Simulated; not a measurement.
The gradient vanishes at this geometry of [SnBr2]+ (point group C2v).

```xyz
3

Sn    -0.1667     0.0109     1.4190
Br     1.1320     1.0007    -0.5940
Br    -0.9654    -1.0116    -0.8250
```
Charge +1, spin multiplicity 2.

Q: Minimum or saddle, according to PBE0/def2-TZVP with def2 ECPs, unrestricted?

A: Minimum. Vibrational wavenumbers (cm⁻¹): 132, 166, 245. Another start of this set ends 0.49 kcal/mol lower at this level (same bonds; that end against this one: Br–Sn 2.43 against 2.59 Å; sorted bond angles differing by up to 52°, perhaps another electronic state; C2v). At this point <S²> = 0.76. Spin–orbit coupling is left out, which matters for heavy atoms.
